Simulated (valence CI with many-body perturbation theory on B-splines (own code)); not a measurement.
# Sensitivity of CI+MBPT for At LV

Computed by relativistic CI+MBPT: three valence electrons over a frozen Dirac-Fock core [Ar] 3d10, a basis of 6 s, 6 p, 5 d, 3 f, 1 g functions for each j, with the one-electron correlation potential Σ1, the two-electron term Σ2, the three-electron term Σ3, Breit, model QED; selected CI, second order for the rest, scaled by the run's own slope (own B-spline code, finite nucleus).

The last digits are not significant, and no measured levels were compared; by estimate large intervals hold to a few tenths of a per cent, small ones and those within an open d or f shell to about a per cent.

The reference run has the lowest level (4s^2 4p1/2) J=1/2 and an ionisation energy of 3389.25 eV. Its largest variational space holds 2942 state functions.

Levels are named by their leading jj configuration (3d3/2^4 stands for four electrons in 3d with j = 3/2), which in mixed levels can hold well under half, so a name can repeat and another be missing. Letters in brackets count levels of one name in rising energy.

Changed runs:
A. orbitals per symmetry with explicit Σ2 and valence Breit (the others get mean screening factors) 5 → 1
B. core polarisation of operators on → off
C. scale of Σ2 1 → 1.2
D. box radius (bohr) 2.0838 → 0.41 (bad on purpose)

Excitation energies of the reference run in cm⁻¹, and shifts in cm⁻¹:

```
                     Level  Reference       A  B        C
        (4s 4p1/2^2) J=1/2    1021180    -5.1  0      +12
        (4s^2 4p3/2) J=3/2    1662040     +55  0     +261
(4s 4p1/2 4p3/2) J=3/2 [a]    2545800     +51  0    +1103
    (4s 4p1/2 4p3/2) J=5/2    2631230     +30  0     +625
(4s 4p1/2 4p3/2) J=3/2 [b]    2747540     +26  0     -262
    (4s 4p1/2 4p3/2) J=1/2    2766690     +19  0     -960
        (4s^2 4d3/2) J=3/2    3287790     +13  0    -1247
        (4s^2 4d5/2) J=5/2    3617770     +38  0     -831
     (4p1/2^2 4p3/2) J=3/2    3763990     +15  0     -545
(4s 4p1/2 4d3/2) J=3/2 [a]    4092180     +33  0     +778
    (4s 4p1/2 4d3/2) J=5/2    4170170     +13  0     +393
        (4s 4p3/2^2) J=5/2    4264660     +84  0     +774
    Ionisation energy (eV)    3389.25  +0.021  0  +0.0043
```

No effect on these energies: B.

Run D: It gave no result. The program said: "need at least one array to concatenate".

Cost: 5 timed runs behind this (1 unconverged or failed) lasted 12 to 25 s of wall time each (median 22 s), on one thread of Arm Neoverse V1. The hosts were shared with other jobs.
